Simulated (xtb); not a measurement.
xtb input (GFN1-xTB):

```bash
xtb mol.xyz --gfn 1 --opt tight --chrg 0 --uhf 0
```
mol.xyz:
```
2

In    -0.00000000    -0.00000000    -1.45691039
I      0.00000000     0.00000000     1.34695489
```

End of the output:

```
         :::::::::::::::::::::::::::::::::::::::::::::::::::::
         ::                     SUMMARY                     ::
         :::::::::::::::::::::::::::::::::::::::::::::::::::::
         :: total energy              -5.558455685868 Eh    ::
         :: gradient norm              0.000002592782 Eh/a0 ::
         :: HOMO-LUMO gap              5.988195796053 eV    ::
         ::.................................................::
         :: SCC energy                -5.561151173425 Eh    ::
         :: -> electrostatic           0.008192296214 Eh    ::
         :: repulsion energy           0.003217861131 Eh    ::
         :: dispersion energy         -0.000522373575 Eh    ::
         :: halogen bond corr.         0.000000000000 Eh    ::
         :: add. restraining           0.000000000000 Eh    ::
         :: total charge              -0.000000000000 e     ::
         :::::::::::::::::::::::::::::::::::::::::::::::::::::

           -------------------------------------------------
          |                Property Printout                |
           -------------------------------------------------

    * Orbital Energies and Occupations

         #    Occupation            Energy/Eh            Energy/eV
      -------------------------------------------------------------
         1        2.0000           -0.8059539             -21.9311
         2        2.0000           -0.6296813             -17.1345
         3        2.0000           -0.3621112              -9.8535
         4        2.0000           -0.3621112              -9.8535
         5        2.0000           -0.3608249              -9.8185 (HOMO)
         6                         -0.1407627              -3.8303 (LUMO)
         7                         -0.1407627              -3.8303
         8                         -0.1399609              -3.8085
         9                         -0.1399609              -3.8085
        10                         -0.0829122              -2.2562
        11                         -0.0829122              -2.2562
        12                         -0.0812910              -2.2120
        13                         -0.0156570              -0.4260
        14                          0.0011825               0.0322
        15                          0.0011825               0.0322
        16                          0.0309678               0.8427
       ...                                ...                  ...
        18                          0.2488421               6.7713
      -------------------------------------------------------------
                  HL-Gap            0.2200621 Eh            5.9882 eV
             Fermi-level           -0.2507938 Eh           -6.8244 eV

  Mulliken/CM5 charges         n(s)   n(p)   n(d)
     1In    0.20629  0.19624   1.977  0.522  0.295
     2I    -0.20629 -0.19624   1.987  5.209  0.010

Wiberg/Mayer (AO) data.
largest (>0.10) Wiberg bond orders for each atom

 ---------------------------------------------------------------------------
     #   Z sym  total        # sym  WBO       # sym  WBO       # sym  WBO
 ---------------------------------------------------------------------------
     1  49 In   1.372 --     2 I    1.372
     2  53 I    1.372 --     1 In   1.372
 ---------------------------------------------------------------------------

Topologies differ in total number of bonds
Writing topology from bond orders to xtbtopo.mol

 dipole moment from electron density (au)
     X       Y       Z
   0.0000  -0.0000  -2.5690  total (Debye):    6.530

           -------------------------------------------------
          |                Geometry Summary                 |
           -------------------------------------------------

      molecular mass/u    :      241.7225585
   center of mass at/Å    :        0.0000000       0.0000000       0.0179434
  moments of inertia/u·Å² :       -0.5255487E-52   0.5128368E+03   0.5128368E+03
rotational constants/cm⁻¹ :       -0.3207625E+54   0.3287134E-01   0.3287134E-01

optimized geometry written to: xtbopt.xyz

           -------------------------------------------------
          | TOTAL ENERGY               -5.558455685868 Eh   |
          | GRADIENT NORM               0.000002592782 Eh/α |
          | HOMO-LUMO GAP               5.988195796053 eV   |
Note: The following floating-point exceptions are signalling: IEEE_DENORMAL
normal termination of xtb
           -------------------------------------------------

------------------------------------------------------------------------
------------------------------------------------------------------------
 total:
 SCF:
 ANC optimizer:
```
